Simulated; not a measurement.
Harmonic frequencies (cm⁻¹) at PBE0-D4/def2-TZVP from the program: 124, 266, 314, 448, 685, 772, 834, 838, 924, 936, 983, 1005, 1024, 1054, 1073, 1127, 1197, 1231, 1243, 1315, 1362, 1462, 1464, 1506, 1722, 3135, 3150, 3154, 3156, 3171, 3230, 3244, 3245.

Each molecule was computed in one conformer, which needn't be the lowest.

Question: Which molecule is it?
A. `C1C[C@H]2C[C@@H]12`
B. `C=CC1CC1`
C. `FC(F)(F)[C-](C(F)(F)F)C(F)(F)F`
D. `C=C=C(C)C`

Answer: B.

Wall-clock times of runs on species here: PBE0-D4/def2-TZVP vibrational analysis (3 runs), 95 s to 3 min each. They ran on 4 threads of Arm Neoverse V1 or Intel Xeon Platinum 8259CL. Shared hosts; development build.
